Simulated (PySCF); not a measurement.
**Ionisation energy of Am⁺ by level of theory**

Am⁺ [Rn] 5f7 7s1 (9S) → Am²⁺ [Rn] 5f7 (8S), as a difference of total energies. Computed with PySCF 2.14 in cc-pVDZ-X2C (9s8p6d4f1g, 100 functions), with scalar relativity by spin-free X2C-1e. The calculations carry no spin-orbit coupling.

| method | ionisation energy (eV) |
| --- | --- |
| UHF | 10.868 |
| BP86 | 12.213 |
| BLYP | 12.122 |
| wB97X-V | 11.539 |

Problem. Which method comes closest to the reference value, and which is furthest?

Solution. The reference is 11.7 ± 0.4 eV (semi-empirical (NIST evaluation); NIST Atomic Spectra Database, ionization energies). Closest: wB97X-V (error -0.161 eV); furthest: UHF (error -0.832 eV).
